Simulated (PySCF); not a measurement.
**No⁹⁷⁺: ionisation energy**

No⁹⁷⁺ [He] 2s2 2p1 (2P) → No⁹⁸⁺ [He] 2s2 (1S), as a difference of total energies. Computed with PySCF 2.14 in an uncontracted even-tempered set (17 s from 93 bohr⁻², ratio 2.2; 13 p from 120 bohr⁻², ratio 2.2; 5 d from 440 bohr⁻², ratio 2.4; 5 f from 660 bohr⁻², ratio 2.4; 4 g from 990 bohr⁻², ratio 2.4), with scalar relativity by spin-free X2C-1e. Correlated levels: nothing frozen; virtual orbitals above 40 to 60 times the deepest correlated orbital energy dropped. The calculations carry no spin-orbit coupling.

| method | ionisation energy (eV) |
| --- | --- |
| UHF | 36199.0 |
| LDA | 36181.8 |
| PBE | 36202.5 |
| PBE0 | 36201.9 |
| r2SCAN | 36208.4 |
| BLYP | 36205.9 |
| BP86 | 36206.8 |
| MP2 (all electrons) | 36199.5 |
| SCS-MP2 (all electrons) | 36199.4 |

A first-order spin-orbit estimate (lowest level to lowest level, LS coupling) adds 3869.0 eV.

For this ion Breit and QED terms and the two-electron picture change, all absent here, outweigh the differences among the correlated methods.

First order in ζ underestimates the shift of j = l − 1/2 levels at high Z.

For comparison: 41200 ± 400 eV (theoretical estimate listed by NIST; NIST Atomic Spectra Database, ionization energies).
